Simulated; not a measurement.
Br, 35 electrons, occupied as [Ar] 3d10 4s2 4p5 (the NIST ground configuration). Method: Dirac Kohn-Sham, PBE, spin-unpolarised, spherical densities, point nucleus; open shells fill j = l - 1/2 first; computed with a radial shooting solver on a logarithmic mesh with Libxc functionals.

Normalised radial functions P(r) = r R(r) (large component), r in bohr:

```
   r/bohr * 3d3/2, o 4s1/2 (the largest magnitude, 1.3, reaches the edge; | marks zero, & curves that meet)
 0.002154                             *o
 0.003239                             *o
 0.004833                             * o
 0.007267                             * o
  0.01093                             *  o
  0.01643                             *  o
  0.02471                             *  o
  0.03687                             |*o
  0.05544                             o*
  0.08338                          o  |   *
   0.1254                       o     |       *
   0.1886                          o  |              *
   0.2835                             |    o                 *
    0.423                             |        o                 *
   0.6361                             | o                    *
   0.9566                 o           |             *
    1.439           o                 |    *
    2.163                o            |*
    3.227                        o    *
    4.853                            o*
    7.298                             &
```

3d3/2: eigenvalue -67.284 eV, 0 radial nodes, <r> = 0.588 bohr, 90 % of the charge inside 0.969 bohr. 4s1/2: eigenvalue -20.097 eV, 3 radial nodes at r = 0.0548, 0.224, 0.671 bohr, <r> = 1.68 bohr, 90 % of the charge inside 2.50 bohr.

The calculation behind this took 0.11 s on one thread of Arm Neoverse V2. The host was shared with other jobs, which can slow a run.
